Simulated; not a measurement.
Kinetic energies: the exact non-interacting value of the Kohn-Sham orbitals and orbital-free approximations, in hartree. Species: Ba2+ [Xe]; N [He] 2s2 2p3; Lr2+ [Rn] 5f14 7s1. Calculated with a radial shooting solver on a logarithmic mesh with Libxc functionals: non-relativistic Kohn-Sham, exchange-only LDA, spin-polarised, spherical densities, point nucleus. Every spin shell is full or empty, so the densities are truly spherical. Functionals are evaluated on that one density, not self-consistently.

\begin{tabular}{lrrr}
functional & Ba2+ & N & Lr2+ \\ \hline
exact & 7874.24 & 53.7093 & 33539.8 \\
Thomas-Fermi & 7468.3 & 48.764 & 32117 \\
TF + vW & 10620 & 92.193 & 43013 \\
TF + vW/9 & 7818.5 & 53.589 & 33327 \\
TF + vW/5 & 8098.6 & 57.450 & 34296 \\
Perdew 92 & 7819.2 & 53.599 & 33330 \\
Thakkar & 7823.2 & 53.794 & 33258 \\
Pearson & 7801.7 & 51.988 & 33285 \\
PG1 & 9004.5 & 74.032 & 37313 \\
DePristo-Kress & 7862.7 & 53.297 & 33474 \\
Ernzerhof & 7838.9 & 54.360 & 33388 \\
\end{tabular}

Cost: 3 timed runs behind this took 0.1 to 0.34 s of wall time each, on one thread (processor not recorded).
